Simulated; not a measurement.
Problem. Np41+, 52 electrons, occupied as [Kr] 4d10 4f6. All-electron calculation, Dirac Kohn-Sham, PBE, spin-unpolarised, spherical densities, point nucleus; open shells fill j = l - 1/2 first. Program: a radial shooting solver on a logarithmic mesh with Libxc functionals. Some entries of the table are withheld. Estimate them.

orbital  occ.  eigenvalue (hartree)  r(max) (bohr)  <1/r> (bohr^-1)
1s1/2       2             -4431.795       0.007950            125.6
2s1/2       2             -880.1549        0.04771            31.79
2p1/2       2             -850.9501        0.03396            31.66
2p3/2       4             -702.3325        0.04303            23.08
3s1/2       2             -267.2369         0.1345            11.59
3p1/2       2             -254.1117         0.1245            11.47
3p3/2       4             -219.4547         0.1423            9.212
3d3/2       4             -199.0143         0.1094            9.103
3d5/2       6             -192.0159         0.1141            8.653
4s1/2       2             -108.3573         0.2937            5.187
4p1/2       2             -102.4412         0.2889              (1)
4p3/2       4             -92.32465         0.3203              (2)
4d3/2       4             -83.07448         0.3052              (3)
4d5/2       6             -81.10849         0.3138              (4)
4f5/2       6             -69.47768            (5)            3.820
4f7/2       0             -68.90345            (6)            3.764

Solution. 
(1) 4p1/2 <1/r> (bohr^-1): 5.085
(2) 4p3/2 <1/r> (bohr^-1): 4.318
(3) 4d3/2 <1/r> (bohr^-1): 4.175
(4) 4d5/2 <1/r> (bohr^-1): 4.021
(5) 4f5/2 r(max) (bohr): 0.2582
(6) 4f7/2 r(max) (bohr): 0.2617

Timing: the run behind this took 0.13 s of wall time on one thread (processor not recorded).
